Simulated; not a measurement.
C₁₅H₁₅Br₃MoN₃⁺, that is mer-MoBr3(py)3 with one electron fewer. The state is a quintet with charge 1. Geometry r2SCAN-D4/def2-SVP, that of the neutral quartet; atoms count from 1.

```xyz
37

Mo   -0.303    0.661   -0.835
Br    1.366    2.388    0.110
Br   -1.896   -1.232   -1.568
Br   -0.997    2.173   -2.748
N     0.306   -0.662    0.839
C    -0.617   -1.341    1.557
C    -0.275   -2.171    2.620
C     1.073   -2.330    2.952
C     2.029   -1.638    2.204
C     1.608   -0.810    1.167
H    -1.655   -1.217    1.236
H    -1.063   -2.690    3.171
H     1.373   -2.982    3.777
H     3.096   -1.725    2.421
H     2.317   -0.218    0.582
N    -1.891    1.479    0.441
C    -1.650    1.852    1.716
C    -2.645    2.360    2.546
C    -3.939    2.502    2.042
C    -4.187    2.127    0.720
C    -3.143    1.618   -0.049
H    -0.614    1.753    2.053
H    -2.395    2.648    3.570
H    -4.742    2.904    2.667
H    -5.179    2.224    0.275
H    -3.283    1.310   -1.087
N     1.307   -0.205   -2.051
C     1.504   -1.539   -2.112
C     2.524   -2.109   -2.868
C     3.370   -1.274   -3.602
C     3.159    0.105   -3.547
C     2.123    0.603   -2.762
H     0.796   -2.152   -1.547
H     2.639   -3.195   -2.884
H     4.176   -1.692   -4.211
H     3.788    0.801   -4.107
H     1.916    1.673   -2.685
```

In the def2 sets Mo takes a core potential; there is no spin–orbit coupling. Single mean-field runs in def2-TZVP are fitted with def2-universal-jkfit. At PBE0-D4/def2-TZVP a triplet of charge 1 lies 1.39 eV below the quintet, each at its own geometry.

(1) Estimate the Mulliken populations of the heavy atoms from the PBE0/def2-TZVP orbitals of the program.

(2) Where does the spin sit?

(3) And the Mayer bond orders between heavy atoms (over 0.3)?

Results:

(1) 
```json
{"atom": "Mo1", "charge (e)": "0.30", "spin (α − β)": "2.95", "d electrons": "4.42"}
{"atom": "Br2", "charge (e)": "-0.23", "spin (α − β)": "0.28", "d electrons": "–"}
{"atom": "Br3", "charge (e)": "-0.23", "spin (α − β)": "0.28", "d electrons": "–"}
{"atom": "Br4", "charge (e)": "-0.05", "spin (α − β)": "0.57", "d electrons": "–"}
{"atom": "N5", "charge (e)": "-0.20", "spin (α − β)": "-0.07", "d electrons": "–"}
{"atom": "C6", "charge (e)": "-0.01", "spin (α − β)": "0.04", "d electrons": "–"}
{"atom": "C7", "charge (e)": "-0.09", "spin (α − β)": "-0.02", "d electrons": "–"}
{"atom": "C8", "charge (e)": "-0.11", "spin (α − β)": "0.04", "d electrons": "–"}
{"atom": "C9", "charge (e)": "-0.09", "spin (α − β)": "-0.02", "d electrons": "–"}
{"atom": "C10", "charge (e)": "-0.01", "spin (α − β)": "0.04", "d electrons": "–"}
{"atom": "N16", "charge (e)": "-0.15", "spin (α − β)": "-0.09", "d electrons": "–"}
{"atom": "C17", "charge (e)": "0.00", "spin (α − β)": "0.03", "d electrons": "–"}
{"atom": "C18", "charge (e)": "-0.10", "spin (α − β)": "-0.02", "d electrons": "–"}
{"atom": "C19", "charge (e)": "-0.11", "spin (α − β)": "0.04", "d electrons": "–"}
{"atom": "C20", "charge (e)": "-0.11", "spin (α − β)": "-0.02", "d electrons": "–"}
{"atom": "C21", "charge (e)": "0.02", "spin (α − β)": "0.03", "d electrons": "–"}
{"atom": "N27", "charge (e)": "-0.15", "spin (α − β)": "-0.09", "d electrons": "–"}
{"atom": "C28", "charge (e)": "0.00", "spin (α − β)": "0.03", "d electrons": "–"}
{"atom": "C29", "charge (e)": "-0.10", "spin (α − β)": "-0.02", "d electrons": "–"}
{"atom": "C30", "charge (e)": "-0.11", "spin (α − β)": "0.04", "d electrons": "–"}
{"atom": "C31", "charge (e)": "-0.11", "spin (α − β)": "-0.02", "d electrons": "–"}
{"atom": "C32", "charge (e)": "0.02", "spin (α − β)": "0.03", "d electrons": "–"}
```
Mulliken values depend strongly on the basis.

(2) Summed by element: Mo 2.95, Br 1.13, N -0.25, C 0.18, H -0.01, of 4 unpaired in all. Largest on single atoms: Mo1 2.95, Br4 0.57, Br2 0.28.

(3) Mo1–Br2 0.96 (2.58 Å); Mo1–Br3 0.96 (2.58 Å); Mo1–Br4 0.81 (2.54 Å); Mo1–N5 0.45 (2.22 Å); Mo1–N16 0.48 (2.20 Å); Mo1–N27 0.48 (2.20 Å); N5–C6 1.31 (1.35 Å); N5–C10 1.31 (1.35 Å); C6–C7 1.47 (1.39 Å); C7–C8 1.43 (1.40 Å); C8–C9 1.43 (1.40 Å); C9–C10 1.47 (1.39 Å); N16–C17 1.31 (1.35 Å); N16–C21 1.30 (1.35 Å); C17–C18 1.47 (1.39 Å); C18–C19 1.44 (1.40 Å); C19–C20 1.44 (1.40 Å); C20–C21 1.49 (1.39 Å); N27–C28 1.31 (1.35 Å); N27–C32 1.30 (1.35 Å); C28–C29 1.47 (1.39 Å); C29–C30 1.44 (1.40 Å); C30–C31 1.44 (1.40 Å); C31–C32 1.49 (1.39 Å).
